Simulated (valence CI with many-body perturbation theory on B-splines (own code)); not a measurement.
The numbers below are computed, except where a source is named.
Energy levels of Db24+

Method: relativistic CI+MBPT: three valence electrons over a frozen Dirac-Fock core [Xe] 4f14 5d10, a basis of 8 s, 8 p, 9 d, 9 f, 6 g, 3 h, 2 i functions for each j, with the one-electron correlation potential Σ1, the two-electron term Σ2, the three-electron term Σ3, Breit, model QED; selected CI, second order for the rest (own B-spline code, finite nucleus).

No measured spectrum was set against this ion. As an estimate, terms of the open shell hold to a few per cent of their energy, and close levels can change places; configurations with another count of f electrons can be misplaced by thousands of cm⁻¹. Core correlation moves these levels by up to 13000 cm⁻¹, and in measured spectra 5 to 20 % of such shifts remained as error; rates that hang on mixing are uncertain with them. The start configuration was taken from a lighter ion of the sequence.

Levels 1 to 45 of 64, with energies above the lowest level, (5f5/2 6s^2) J=5/2. "Leading %" is the weight of the configuration and term that name the level; weights of strongly mixed levels are sums over their largest components and can fall short. In the jj column 3d3/2^4 stands for four electrons in 3d with j = 3/2.

```
No.  Configuration  Term     J  E (cm⁻¹)  Leading %             Leading jj  Second component
  1         5f 6s2   2F°   5/2       0.0         99      5f5/2 6s^2 (99 %)                  
  2         5f2 6s    4H   7/2     31052         86      5f5/2^2 6s (98 %)    13 % 5f2 6s 2G
  3         5f2 6s    4H   9/2     39065         53      5f5/2^2 6s (94 %)    27 % 5f2 6s 2H
  4         5f 6s2   2F°   7/2     42111         99      5f7/2 6s^2 (99 %)                  
  5         5f2 6s    4F   3/2     44464         79      5f5/2^2 6s (92 %)    20 % 5f2 6s 2D
  6         5f2 6s    4F   5/2     50645         53      5f5/2^2 6s (91 %)    23 % 5f2 6s 2D
  7         5f2 6s    4H  11/2     72904         89  5f5/2 5f7/2 6s (97 %)    10 % 5f2 6s 2H
  8         5f2 6s    4H   9/2     76283         41  5f5/2 5f7/2 6s (95 %)    23 % 5f2 6s 2G
  9         5f2 6s    4F   7/2     77815         85  5f5/2 5f7/2 6s (99 %)    11 % 5f2 6s 2G
 10         5f2 6s    4P   1/2     83470         73      5f5/2^2 6s (87 %)    17 % 5f2 6s 2S
 11         5f2 6s    2H   9/2     85222         54  5f5/2 5f7/2 6s (97 %)    29 % 5f2 6s 4F
 12         5f2 6s    4F   5/2     86730         44  5f5/2 5f7/2 6s (91 %)    39 % 5f2 6s 2F
 13            5f3   4I°   9/2     87170         67         5f5/2^3 (95 %)      28 % 5f3 2H°
 14         5f2 6s    2G   7/2     89251         48  5f5/2 5f7/2 6s (95 %)    37 % 5f2 6s 2F
 15         5f2 6s    4H  13/2     94759         68  5f5/2 5f7/2 6s (69 %)    32 % 5f2 6s 2I
 16         5f2 6s    4P   3/2    101990         63  5f5/2 5f7/2 6s (94 %)    22 % 5f2 6s 2D
 17         5f2 6s    4P   5/2    102080         48  5f5/2 5f7/2 6s (99 %)    35 % 5f2 6s 2F
 18         5f2 6s    2I  11/2    104880         60  5f5/2 5f7/2 6s (93 %)    38 % 5f2 6s 2H
 19            5f3   4F°   3/2    109090         40         5f5/2^3 (94 %)      39 % 5f3 2D°
 20         5f2 6s    2P   3/2    111560         33  5f5/2 5f7/2 6s (88 %)    33 % 5f2 6s 4P
 21         5f2 6s    2P   1/2    121240         81  5f5/2 5f7/2 6s (93 %)    16 % 5f2 6s 4P
 22            5f3   4I°  11/2    121980         90   5f5/2^2 5f7/2 (98 %)      10 % 5f3 2H°
 23         5f2 6s    4F   9/2    123100         48      5f7/2^2 6s (98 %)    47 % 5f2 6s 2G
 24            5f3   4G°   5/2    123590         49         5f5/2^3 (89 %)      27 % 5f3 2F°
 25         5f2 6s    2I  13/2    126150         68      5f7/2^2 6s (69 %)    32 % 5f2 6s 4H
 26         5f2 6s    2F   7/2    133310         62      5f7/2^2 6s (96 %)    28 % 5f2 6s 2G
 27         5f2 6s    2H  11/2    133960         51      5f7/2^2 6s (90 %)    40 % 5f2 6s 2I
 28            5f3   2G°   9/2    135150         35   5f5/2^2 5f7/2 (94 %)      24 % 5f3 4I°
 29            5f3   4I°  13/2    140710         54   5f5/2^2 5f7/2 (81 %)      39 % 5f3 2K°
 30            5f3   4F°   5/2    142160         65   5f5/2^2 5f7/2 (97 %)      18 % 5f3 4G°
 31            5f3   4S°   3/2    142280         42   5f5/2^2 5f7/2 (97 %)      28 % 5f3 4F°
 32            5f3   2G°   7/2    144180         51   5f5/2^2 5f7/2 (98 %)      27 % 5f3 4F°
 33         5f2 6s    2D   5/2    144550         50      5f7/2^2 6s (99 %)    41 % 5f2 6s 4P
 34            5f3   2K°  15/2    152640         44   5f5/2^2 5f7/2 (84 %)      30 % 5f3 2L°
 35            5f3   4G°   7/2    152780         62   5f5/2^2 5f7/2 (92 %)      25 % 5f3 4F°
 36         5f2 6s    2P   3/2    154010         61      5f7/2^2 6s (89 %)    32 % 5f2 6s 2D
 37            5f3   4D°   1/2    160850         58   5f5/2^2 5f7/2 (98 %)      41 % 5f3 2P°
 38            5f3   4D°   3/2    161020         44   5f5/2^2 5f7/2 (90 %)      33 % 5f3 2D°
 39            5f3   4D°   5/2    161250         40   5f5/2^2 5f7/2 (94 %)      34 % 5f3 2D°
 40            5f3   2H°  11/2    161610         41   5f5/2^2 5f7/2 (90 %)      37 % 5f3 2I°
 41            5f3   4F°   9/2    166320         28   5f5/2^2 5f7/2 (68 %)      27 % 5f3 2H°
 42            5f3   2K°  13/2    169170         49   5f5/2 5f7/2^2 (83 %)      46 % 5f3 4I°
 43            5f3   2H°   9/2    179490         39   5f5/2 5f7/2^2 (92 %)      31 % 5f3 4G°
 44            5f3   4F°   7/2    181890         45   5f5/2 5f7/2^2 (96 %)      44 % 5f3 2G°
 45            5f3   4I°  15/2    182020         51   5f5/2 5f7/2^2 (69 %)      49 % 5f3 2L°
```

The ionisation energy to 6s2 1S_0 of the next ion comes out as 576.63 eV. All 64 levels together are meant to be complete up to 238980 cm⁻¹.

Cost: the run behind this took 2.9 min (wall time) on one thread of Arm Neoverse V1. The host was shared, so the time is rough.
